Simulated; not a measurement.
Reaction (cleavage of the Si–B bond): `C[SiH2]B(O)Cl` + `N=CF` → `C[SiH2]/N=C/F` + `OBCl`

Computed with an electronic-structure code on PBE0-D4/def2-TZVP structures; ΔE is electronic, products minus reactants. CBS: MP2 limit from def2 TZ/QZ plus the TZ coupled-cluster correction, frozen cores. This one scheme is used for every species. DFT in def2-TZVPP. One conformer a species, not always the lowest.

| level | ΔE (kJ/mol) |
| --- | --- |
| PBE | -67.9 |
| CCSD/def2-TZVPP | -80.6 |

**Question.** What does CCSD(T)/CBS give? (Estimate.)

**Answer.** The calculation gave: -79.4 kJ/mol. The listed levels differ from it by 11.5, -1.2 kJ/mol.

Largest T1 diagnostic among the species: 0.013.

In def2-TZVPP, CCSD(T) changes the Hartree–Fock value by +19.8 kJ/mol (the triples alone add +2.0 kJ/mol) and MP2 changes it by +10.3 kJ/mol. From PBE to PBE0 (25 % exact exchange), in def2-TZVPP and without D4, ΔE moves by −4.8 kJ/mol.

CCSD(T)/CBS has its own doubt, a few kJ/mol and more with outer-core shells, so smaller differences from it don't rank the levels.

Wall times of runs on species here (5 to 11 atoms): PBE0-D4/def2-TZVPP single point (4 runs), 0.75 to 2.9 s each; CCSD(T)/def2-TZVPP single point (4 runs), 5.5 s to 2 min each. They ran on 2 to 4 threads of Arm Neoverse V2 or Intel Xeon Platinum 8488C (where recorded). Some hosts were shared, and the program was a development build.
